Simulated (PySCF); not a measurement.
Job file and geometry (Å, from GFN2-xTB) of an NMR shielding run on `C[NH][Ge]1([C]#N)[CH2]C[CH2]1`, C$_{5}$H$_{10}$GeN$_{2}$, GIAO PBE0/pcSseg-1 NMR shielding, non-relativistic, gas phase in PySCF 2.14.0, density-fitted response routines; density fitting, a coarse starting grid and PySCF grid level 2 are the driver's defaults:

```
$ OMP_NUM_THREADS=1 python probes_run.py task.json out

{"job": {"kind": "nmr", "xc": "PBE0", "basis": "pcSseg-1"}, "charge": 0, "multiplicity": 1}
C      2.586304    -0.431985     0.429064
N      1.801323     0.757990     0.157251
Ge    -0.002128     0.702767    -0.163412
C     -0.400391     2.558972    -0.561276
N     -0.669175     3.641800    -0.816810
C     -1.048106    -0.675108    -1.224795
C     -2.020467    -0.806565    -0.040817
C     -1.215434    -0.227320     1.138072
H      2.911506    -0.950039    -0.479467
H      1.985026    -1.120925     1.020154
H      3.470396    -0.162524     1.010211
H      2.324525     1.426876    -0.391694
H     -1.521433    -0.429918    -2.171604
H     -0.458335    -1.581338    -1.360172
H     -2.351116    -1.831281     0.128251
H     -2.902209    -0.191460    -0.220284
H     -1.812219     0.334574     1.852138
H     -0.686826    -1.008200     1.683534
```

Task: Write the output of this run.

Result: 
```
coarse grid: 68280 points
cycle   1  E = -2382.0168504141  dE =  1.342e-01  |g| = 1.042e+00  |ddm| = 4.000e+00
cycle   2  E = -2381.8207467545  dE =  1.961e-01  |g| = 1.405e+00  |ddm| = 1.473e+00
cycle   3  E = -2382.1143313439  dE = -2.936e-01  |g| = 3.917e-01  |ddm| = 1.064e+00
cycle   4  E = -2382.1455513567  dE = -3.122e-02  |g| = 1.049e-01  |ddm| = 2.522e-01
cycle   5  E = -2382.1475747579  dE = -2.023e-03  |g| = 1.928e-02  |ddm| = 7.143e-02
cycle   6  E = -2382.1476574512  dE = -8.269e-05  |g| = 5.965e-03  |ddm| = 1.949e-02
cycle   7  E = -2382.1476635626  dE = -6.111e-06  |g| = 2.021e-03  |ddm| = 6.481e-03
final grid: 144784 points
cycle   8  E = -2382.1476792217  dE =  1.343e-06  |g| = 3.158e-03  |ddm| = 5.012e-03
cycle   9  E = -2382.1476749242  dE =  4.298e-06  |g| = 5.327e-03  |ddm| = 7.409e-03
cycle  10  E = -2382.1476816083  dE = -6.684e-06  |g| = 2.993e-04  |ddm| = 4.533e-03
cycle  11  E = -2382.1476816271  dE = -1.882e-08  |g| = 1.076e-04  |ddm| = 2.695e-04
cycle  12  E = -2382.1476816296  dE = -2.495e-09  |g| = 1.747e-05  |ddm| = 7.053e-05
cycle  13  E = -2382.1476816296  dE = -5.548e-11  |g| = 2.637e-06  |ddm| = 1.212e-05
converged SCF energy = -2382.1476816296

GIAO shielding tensors (ppm)
atom      isotropic    diamagn.    paramagn.     s11        s22        s33       span
  0 C      153.428     243.925     -90.497    128.674    145.245    186.365     57.691
  1 N      224.258     324.446    -100.188    202.217    208.986    261.572     59.355
  2 Ge    1327.471    2754.427   -1426.956   1153.878   1374.049   1454.487    300.609
  3 C       63.245     263.914    -200.669    -52.373    -49.446    291.554    343.927
  4 N      -89.664     338.499    -428.163   -289.637   -278.797    299.442    589.079
  5 C      147.060     253.287    -106.227     89.487    170.849    180.844     91.357
  6 C      166.444     250.194     -83.750    151.922    172.322    175.088     23.166
  7 C      151.908     252.515    -100.607     92.545    173.214    189.965     97.420
  8 H       28.712      28.765      -0.052     23.468     26.343     36.327     12.859
  9 H       28.986      30.416      -1.430     23.975     28.401     34.580     10.605
 10 H       28.581      26.974       1.607     23.170     26.180     36.393     13.223
 11 H       30.820      32.311      -1.491     20.729     30.026     41.705     20.976
 12 H       29.337      30.616      -1.278     24.288     26.668     37.056     12.768
 13 H       29.103      31.891      -2.788     25.192     28.001     34.115      8.924
 14 H       29.841      29.438       0.404     25.280     26.877     37.367     12.087
 15 H       29.718      30.394      -0.677     26.202     27.339     35.612      9.410
 16 H       29.376      30.382      -1.007     24.240     26.593     37.294     13.054
 17 H       28.996      31.678      -2.682     24.982     28.078     33.929      8.947
```

Relativistic effects, spin–orbit coupling among them, are left out; they matter for Ge and for the light atoms bonded to it.

Size and cost of the density-fitted run: 210 basis functions, 44 s wall time on 1 thread of an Arm Neoverse V2, shared host; peak memory 1 GiB.
